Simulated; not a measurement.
All-electron atom: Th in [Rn] 6d2 7s2. Method: scalar-relativistic Kohn-Sham, PBE, spin-polarised, spherical densities, finite nucleus; open shells are filled with parallel spins first (spin-orbit coupling, left out, can overturn this in heavy ions); Fermi nuclear charge, rms radius 5.7848 fm; computed with a radial shooting solver on a logarithmic mesh with Libxc functionals.

Normalised radial functions P(r) = r R(r), r in bohr:

r,6s up
0.001785,0.0866
0.002478,0.1021
0.003468,0.1164
0.004814,0.1249
0.006736,0.1215
0.009352,0.0984
0.01309,0.0462
0.01817,-0.0338
0.02522,-0.1263
0.03529,-0.1872
0.04899,-0.1466
0.06855,0.0299
0.09516,0.2306
0.1332,0.2157
0.1848,-0.1125
0.2566,-0.3720
0.3591,-0.0623
0.4985,0.4792
0.6975,0.3513
0.9683,-0.4563
1.355,-0.9726
1.881,-0.7460
2.611,-0.2949
3.654,-0.0566
5.072,-0.0050
7.098,-0.0001
9.853,0.0000
13.79,0.0000
19.14,0.0000

6s up: eigenvalue -45.885 eV, 5 radial nodes at r = 0.0160, 0.0655, 0.168, 0.372, 0.815 bohr, <r> = 1.54 bohr, 90 % of the charge inside 2.18 bohr.

Timing: the calculation behind this took 0.53 s of wall time on one thread (processor not recorded).
